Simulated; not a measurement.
Correlation energies from several functionals, in hartree. Species: Si3+ [Ne] 3s1; Bh [Rn] 5f14 6d5 7s2. Calculated with a radial shooting solver on a logarithmic mesh with Libxc functionals: non-relativistic Kohn-Sham, PBE, spin-polarised, spherical densities, point nucleus. Every spin shell is full or empty, so the densities are truly spherical. Functionals are evaluated on that one density, not self-consistently.

| functional | Si3+ | Bh |
|---|---|---|
| PW92 | -0.90830 | -11.543 |
| VWN5 | -0.91298 | -11.588 |
| PZ | -0.90526 | -11.554 |
| Chachiyo | -0.89267 | -11.424 |
| PBE | -0.40038 | -6.9788 |
| PBEsol | -0.47431 | -7.7625 |
| P86 | -0.45293 | -7.8097 |
| PW91 | -0.44551 | -7.4601 |
| TPSS | -0.40185 | -6.9725 |
| revTPSS | -0.41136 | -7.0227 |
| Tao-Mo | -0.36267 | -6.8544 |

Of two timed runs behind this, the shorter took 0.13 s of wall time and the longer 0.39 s, on one thread (processor not recorded).
